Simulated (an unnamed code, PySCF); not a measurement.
Gas-phase reaction 2 R1 → P1, each structure at its B3LYP-D3(BJ)/def2-TZVP stationary point, reached from a drawn start (curvature not checked).
P1, H6N2 (SMILES N.N) (charge 0, multiplicity 1):
```xyz
8

N     -1.566     0.055    -0.101
H     -2.164    -0.751    -0.248
H     -2.092     0.874    -0.381
H     -0.772    -0.031    -0.729
N      1.566    -0.055     0.101
H      2.164     0.751     0.248
H      2.092    -0.874     0.381
H      0.772     0.031     0.729
```
R1, NH3 (SMILES N) (charge 0, multiplicity 1):
```xyz
4

N      0.0000     0.0000     0.2791
H      0.0000     0.9428    -0.0931
H      0.8165    -0.4714    -0.0931
H     -0.8165    -0.4714    -0.0931
```

P less R. No zero-point or thermal terms. One arrangement of each flexible species, with no search for the lowest. No counterpoise correction.

Cores are frozen in the correlated methods. CBS(a, b) extrapolates the correlation energy as X⁻³ and adds the Hartree–Fock energy of set b.

The values were computed with the unnamed code; PySCF for the D3/D4 terms. Each number belongs to the level named beside it.

```csv
level,reaction energy (kcal/mol)
PBE-D3(BJ)/def2-TZVPPD,-3.53
BLYP-D3(BJ)/def2-TZVPPD,-2.99
BLYP-D4/def2-TZVPPD,-3.05
B3LYP-D3(BJ)/def2-TZVPPD,-3.15
MP2/aug-cc-pVTZ,-3.23
"MP2/CBS(aug-cc-pVTZ, aug-cc-pVQZ)",-3.17
SCS-MP2/aug-cc-pVDZ,-2.98
CCSD/aug-cc-pVTZ,-2.92
"CCSD(T)/CBS(aug-cc-pVTZ, aug-cc-pVQZ)",___
```

What belongs in the gaps?


- CCSD(T)/CBS(aug-cc-pVTZ, aug-cc-pVQZ), reaction energy (kcal/mol): -3.13
